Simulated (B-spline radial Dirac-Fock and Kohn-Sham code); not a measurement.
## Binding energies of Fm¹⁵⁺

System: Fm¹⁵⁺ in the configuration [Xe] 4f14 5d10 5f5 6s2; nuclear rms radius 5.8852 fm (A = 257).

The computed values come from a radial B-spline solver: ΔSCF Dirac-Fock with Breit, self-energy and vacuum polarisation, finite nucleus, configuration average. Electron correlation is not included. Energies are counted from the vacuum level.

All terms are in eV, carry their sign (relaxation lowers the binding energy) and add up to the binding energy; ⟨r⟩ is the mean radius of the orbital in the initial state.

```tsv
subshell	−ε (Koopmans)	relaxation	Gaunt	retardation	QED	binding energy	⟨r⟩ (bohr)
1s	143327.2	-106.60	-714.81	69.65	-346.16	142229.3	0.012
2s	28099.9	-61.12	-91.30	7.38	-60.62	27894.2	0.049
2p1/2	27164.8	-67.68	-152.61	13.40	-7.46	26950.5	0.040
2p3/2	21313.1	-59.65	-91.95	23.02	-8.50	21176.0	0.051
3s	7588.8	-32.45	-18.92	1.61	-14.18	7524.9	0.129
3p1/2	7160.4	-34.31	-31.15	2.17	-2.18	7094.9	0.121
3p3/2	5770.5	-29.94	-18.26	4.81	-2.37	5724.7	0.141
3d3/2	5109.8	-33.97	-13.85	1.42	0.92	5064.4	0.121
3d5/2	4844.7	-32.60	-9.83	1.54	0.29	4804.1	0.127
4s	2286.2	-13.02	-4.68	0.41	-3.88	2265.1	0.279
4p1/2	2086.4	-13.31	-7.73	0.52	-0.50	2065.4	0.276
4p3/2	1704.1	-11.14	-4.11	1.22	-0.58	1689.5	0.313
4d3/2	1390.6	-11.59	-2.54	0.23	0.28	1377.0	0.307
4d5/2	1322.3	-10.99	-1.55	0.27	0.13	1310.2	0.318
4f5/2	908.9	-12.18	-0.22	-0.09	0.28	896.7	0.301
4f7/2	890.2	-11.85	0.24	-0.08	0.22	878.7	0.306
5s	759.6	-3.49	-1.22	0.11	-1.04	754.0	0.566
5p1/2	673.8	-3.35	-1.93	0.12	-0.10	668.5	0.583
5p3/2	572.9	-2.53	-0.97	0.32	-0.13	569.6	0.655
5d3/2	442.9	-2.20	-0.47	0.04	0.09	440.4	0.701
5d5/2	427.1	-1.99	-0.25	0.06	0.05	424.9	0.724
5f	280.6	-1.27	0.09	-0.02	0.06	279.4	0.856
6s	312.6	-0.51	-0.36	0.03	-0.31	311.4	1.093
```

For the deepest level, K (1s), the Breit terms make up -0.454 % of the binding energy, QED -0.243 % and orbital relaxation -0.075 %.

Spin-orbit splittings: 2p 5774.5 eV, 3p 1370.2 eV, 3d 260.3 eV, 4p 375.9 eV, 4d 66.80 eV, 4f 17.99 eV, 5p 98.97 eV, 5d 15.42 eV.

Going to the tabulated ground configuration of the next ion removes an electron from O6,7 (5f), computed at 279.4 eV. NIST lists 300 ± 15 eV as the ionisation energy of this species (theoretical), +20.56 eV from the computed value. Where a p, d or f shell is open in either ion the computed value averages over both j values and all terms, while the table refers to the lowest levels; that difference holds spin-orbit splitting (largest in heavy or highly charged ions), term energies where several electrons share open shells, and correlation, and it can reach 10 % or more.
